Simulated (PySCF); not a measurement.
Input for PySCF:
```python
from pyscf import gto, scf, dft

mol = gto.M(
    atom='''
C    -2.11458283   -1.65463964   -1.31317324
Si   -1.58454491   -0.41557434   -0.05035988
C    -2.35044624    1.30782010   -0.36672228
C    -2.02640392   -0.95730004    1.72928231
O     0.04057231   -0.30171965   -0.15481260
Si    1.54819020    0.30189971   -0.02750395
C     1.68759632    1.83698840   -1.14719972
C     2.72536134   -1.07916526   -0.60089357
C     1.87142979    0.77151803    1.79093183
H    -1.41815710   -2.15387394   -1.96249618
H    -3.14318393   -1.93703912   -1.44896848
H    -3.43440078    1.26210299   -0.37034280
H    -2.04974238    2.01530279    0.40040904
H    -2.03119751    1.70372096   -1.32550065
H    -3.09640743   -1.09772684    1.84104873
H    -1.53978249   -1.89365799    1.98264387
H    -1.70959500   -0.21302709    2.45371451
H     1.44998486    1.59100926   -2.17782639
H     2.68903188    2.25522623   -1.13136209
H     1.00058860    2.61687079   -0.83246316
H     2.61453092   -1.96925377    0.01059600
H     3.76234982   -0.76454698   -0.54089029
H     2.52620168   -1.36347700   -1.62945489
H     1.19925638    1.55874901    2.11977506
H     2.88700470    1.12441626    1.93985390
H     1.72017869   -0.08092298    2.44650637
''',
    basis='sto-3g',
    spin=1,
    verbose=3,
)

mf = dft.UKS(mol)
mf.xc = 'wb97x'
mf = mf.density_fit(auxbasis='def2-universal-jkfit')
mf.kernel()
```

### Question
What number of basis functions does DF-WB97X/STO-3G (PySCF) give?

### Answer
70

### Question
Give the Mulliken (on the basis functions themselves) charges in atom order at the level DF-WB97X/STO-3G.

### Answer
C1 -0.33, Si2 0.91, C3 -0.41, C4 -0.40, O5 -0.58, Si6 0.92, C7 -0.41, C8 -0.41, C9 -0.41, H10 0.06, H11 0.06, H12 0.07, H13 0.06, H14 0.07, H15 0.07, H16 0.07, H17 0.07, H18 0.07, H19 0.07, H20 0.07, H21 0.07, H22 0.07, H23 0.07, H24 0.06, H25 0.07, H26 0.07

### Question
Give the total energy at the level DF-WB97X/STO-3G.

### Answer
-882.5304 Eh

### Question
What nuclear repulsion energy does DF-WB97X/STO-3G give?

### Answer
662.5304 Eh

These values belong to the state on which the SCF converged, which isn't shown to be the lowest.

### Question
Roughly what does it cost on one core?

### Answer
very roughly 29 core-seconds.
